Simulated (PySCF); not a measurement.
A side-by-side comparison of computed properties.

First species: C₅H₇F₃O.
Z-matrix (Å and degrees, GFN2-xTB geometry), rows numbered from 1:
```
C 
C   1  1.3183
C   2  1.5028  1  123.83
C   3  1.5461  2  111.03  1  -118.94
O   4  1.3978  3  112.30  2    60.44
C   3  1.5223  2  109.69  1   120.07
F   6  1.3394  3  112.93  2    61.72
F   6  1.3451  3  112.10  2  -178.17
F   6  1.3408  3  112.12  2   -58.87
H   1  1.0775  2  122.16  3    -0.89
H   1  1.0752  2  121.50  3   179.18
H   2  1.0805  1  121.33  3  -179.07
H   3  1.0964  2  110.24  1     2.94
H   4  1.0997  3  109.24  2  -175.63
H   4  1.0929  3  109.54  2   -56.66
H   5  0.9641  4  109.66  3    62.43
```

Second species: C7H4FOP.
Atom-mapped SMILES: `[O:1]=[C:2]=[P:3][c:4]1[cH:5][cH:6][cH:7][c:8]([F:9])[cH:10]1` (hydrogens: H11 on C5; H12 on C6; H13 on C7; H14 on C10)

Levels: B3LYP/def2-SVPD for dipole moment, HOMO energy, LUMO energy, HOMO–LUMO gap, static isotropic polarisability and electronic spatial extent ⟨r²⟩ about the centre of nuclear charge; TDDFT B3LYP/def2-SVPD for lowest singlet excitation; TDA B3LYP/def2-SVPD for lowest triplet excitation (Tamm–Dancoff); GFN2-xTB for rotational constant A and rotational constant C. Geometries: GFN2-xTB. Each species is one conformer at its optimised geometry, gas phase, non-relativistic unless stated. Electronic properties by PySCF.

Dipoles, sizes and rotational constants follow the conformer. The torsions of the flexible species, by atom-mapped SMILES:
- `[CH2:1]=[CH:2][C@H:3]([CH2:4][OH:5])[C:6]([F:7])([F:8])[F:9]`: C1–C2–C3–C4 -119°, C2–C3–C4–O5 60°, C2–C3–C6–F7 62°, H–O5–C4–C3 62°
- `[O:1]=[C:2]=[P:3][c:4]1[cH:5][cH:6][cH:7][c:8]([F:9])[cH:10]1`: C2–P3–C4–C5 0°

Values for the first species:

* Dipole moment: 1.95 D
* HOMO energy: -7.82 eV
* LUMO energy: -0.47 eV
* HOMO–LUMO gap: 7.35 eV
* Lowest singlet excitation: 6.79 eV
* Lowest triplet excitation (Tamm–Dancoff): 4.54 eV
* Static isotropic polarisability: 68.4 au
* Electronic spatial extent ⟨r²⟩ about the centre of nuclear charge: 1214 bohr²
* Rotational constant A: 2.052 GHz
* Rotational constant C: 0.968 GHz

Estimate the same properties for the second species, and the change in each.

| property | first | second | second less first |
| --- | --- | --- | --- |
| dipole moment | 1.95 D | 1.08 D | -0.87 D |
| HOMO energy | -7.82 eV | -6.35 eV | +1.47 eV |
| LUMO energy | -0.47 eV | -2.51 eV | -2.04 eV |
| HOMO–LUMO gap | 7.35 eV | 3.84 eV | -3.51 eV |
| lowest singlet excitation | 6.79 eV | 2.48 eV | -4.31 eV |
| lowest triplet excitation (Tamm–Dancoff) | 4.54 eV | 2.16 eV | -2.38 eV |
| static isotropic polarisability | 68.4 au | 110.8 au | +42.4 au |
| electronic spatial extent ⟨r²⟩ about the centre of nuclear charge | 1214 bohr² | 1885 bohr² | +671 bohr² |
| rotational constant A | 2.052 GHz | 2.913 GHz | +0.861 GHz |
| rotational constant C | 0.968 GHz | 0.528 GHz | -0.440 GHz |

On the first: The 8 singlets span 6.79 to 8.09 eV, and their oscillator strengths add up to 0.45. The polarisability is 10.14 Å³ as a volume (1 au = 0.148185 Å³), or 0.95 au for each of the 72 electrons.

On the second: The vertical singlet–triplet gap S1 − T1 is 0.32 eV (TDDFT singlet less Tamm–Dancoff triplet; S1: HOMO→LUMO, weight 0.98; T1: HOMO→LUMO, weight 0.97).

Of two timed runs behind this (TDDFT B3LYP/def2-SVPD; inputs of 14 to 16 atoms), the shorter took 64 s of wall time and the longer 1.8 min, on one thread of Arm Neoverse N1 (where recorded). Some hosts were shared with other jobs.
